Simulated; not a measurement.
No+, 101 electrons, occupied as [Rn] 5f14 7s1.

Method: Dirac Kohn-Sham, Slater X-alpha with alpha = 0.666, spin-unpolarised, spherical densities, point nucleus; computed with a radial shooting solver on a logarithmic mesh with Libxc functionals.

Energy parts (hartree):
| part | energy |
|---|---|
| total | -36782.2506 |
| kinetic | 48486.5592 |
| electron-nucleus | -98201.8637 |
| Hartree | 13487.2789 |
| exchange | -554.2249 |

Orbitals (lengths in bohr, moments of r in powers of bohr; r(max) is where P^2 peaks):
orbital  occ.  eigenvalue (hartree)    r(max)
1s1/2       2             -5508.486  0.006600
2s1/2       2             -1071.648   0.04104
2p1/2       2             -1036.105   0.02830
2p3/2       4             -797.5011   0.03865
3s1/2       2             -279.0048    0.1168
3p1/2       2             -262.9748    0.1074
3p3/2       4             -206.5198    0.1277
3d3/2       4             -182.4409   0.09729
3d5/2       6             -171.7892    0.1025
4s1/2       2             -75.14333    0.2588
4p1/2       2             -67.74028    0.2540
4p3/2       4             -52.26999    0.2923
4d3/2       4             -40.92199    0.2786
4d5/2       6             -38.21604    0.2890
4f5/2       6             -23.24601    0.2399
4f7/2       8             -22.48531    0.2443
5s1/2       2             -17.52056    0.5238
5p1/2       2             -14.43683    0.5337
5p3/2       4             -10.33659    0.6094
5d3/2       4              -5.91720    0.6422
5d5/2       6              -5.31804    0.6657
5f5/2       6              -0.46488    0.7787
5f7/2       8              -0.37921    0.7963
6s1/2       2              -2.55427     1.097
6p1/2       2              -1.63852     1.187
6p3/2       4              -1.02965     1.421
7s1/2       1              -0.33700     2.950

The highest occupied level is 7s1/2 at -9.170 eV. For comparison, the ionisation energy in NIST's Atomic Spectra Database is 12.93 eV (theoretical). In exact Kohn-Sham theory the highest level is minus the ionisation energy, but local and semilocal functionals leave it too shallow, through self-interaction and a potential that decays too fast; potentials with the right tail come closer. Summed over all electrons, <r^2> = 65.80 bohr^2, which gives a Langevin (diamagnetic) susceptibility term of -52.1 x 10^-6 cm^3/mol.

Beside tabulated values, note that spin-unpolarised runs miss the spin-polarisation part of the exchange energy of open shells.

Time and hardware: the run behind this took 0.31 s of wall time on one thread (processor not recorded).
